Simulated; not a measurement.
Cu(CO)(OMe) (C₂H₃CuO₂), relaxed as a singlet with RKS PBE-D4/def2-SVP, starting from the GFN2-xTB geometry. Force threshold 0.02 eV/Å.

Start:

```xyz
8

Cu    0.651    1.018    0.350
C     1.376    2.406    1.032
O     1.849    3.340    1.493
O    -0.057   -0.285   -0.260
C    -0.799   -1.386   -0.584
H    -1.831   -1.282   -0.220
H    -0.362   -2.291   -0.135
H    -0.827   -1.520   -1.675
```

```
step  energy (eV)  largest force component (eV/Å)  SCF passes
   1  -50833.1382                           3.310          29
   2  -50833.3461                           2.053          34
   3  -50833.4295                           0.495          34
   4  -50833.4336                           0.082          35
   5  -50833.4371                           0.372          32
   6  -50833.4472                           0.556          39
   7  -50833.4695                           0.488          39
   8  -50833.4765                           0.072          32
   9  -50833.4781                           0.019          33
  10  -50833.4782                           0.074          33
  11  -50833.4784                           0.041          33
  12  -50833.4786                           0.006          33
  13  -50833.4787                           0.019          32
  14  -50833.4788                           0.014          32
```

Force components are those of the run's own axes.

End:

```xyz
8

Cu    0.6867    1.0769    0.1322
C     1.3668    2.3880    1.0970
O     1.7785    3.2145    1.7895
O     0.0056   -0.2300   -0.8197
C    -0.7780   -1.3506   -0.5924
H    -1.7837   -1.1099   -0.1599
H    -0.3043   -2.0916    0.1023
H    -0.9716   -1.8973   -1.5490
```

By distances, no bond broke or formed. The bond that changes most is Cu1–O4, from 1.60 to 1.75 Å (atoms count from 1).

The force fell under the threshold at step 9, but the optimiser went on. No frequencies were taken in this run, so the end may be a saddle point.

Hardware: 4 threads of Arm Neoverse V2 on a shared host. Wall time 16 s.
